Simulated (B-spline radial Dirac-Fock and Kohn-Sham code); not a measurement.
# 2p3/2 emission of Fr⁺

System: francium as Fr⁺, configuration [Xe] 4f14 5d10 6s2 6p6.

These are calculated numbers from a B-spline atomic structure program; the model is independent-particle rates on relativistic LDA orbitals of the hole state (multipoles up to L = 3, Coulomb Auger matrix elements, transition energies from Dirac-Fock).

```
 line  multipole  energy (eV)  rate (s⁻¹)  share (%)
L3-M1         E1      10370.7    1.77e+14       4.24
L3-M2         E2      10703.1    2.19e+12     0.0525
L3-M3         E2      11361.7    1.98e+12     0.0474
L3-M4         E1      11893.4    3.25e+14       7.81
L3-M5         E1      12028.6    2.86e+15       68.7
L3-N1         E1      13868.6    4.48e+13       1.07
L3-N4         E1      14422.0    6.26e+13       1.50
L3-N5         E1      14453.2    5.70e+14       13.7
L3-N7         E2      14774.0    3.66e+12     0.0879
L3-O1         E1      14788.4    1.07e+13      0.258
L3-O4         E1      14964.1    1.04e+13      0.249
L3-O5         E1      14969.1    9.39e+13       2.25
L3-P1         E1      14996.8    1.97e+12     0.0473
```

The listed lines hold 100.0 % of the radiative rate. The radiative width is 2.74 eV in the length form and 2.78 eV in the velocity form; the two differ because the transition energies are not eigenvalue differences of the potential that gave the orbitals.
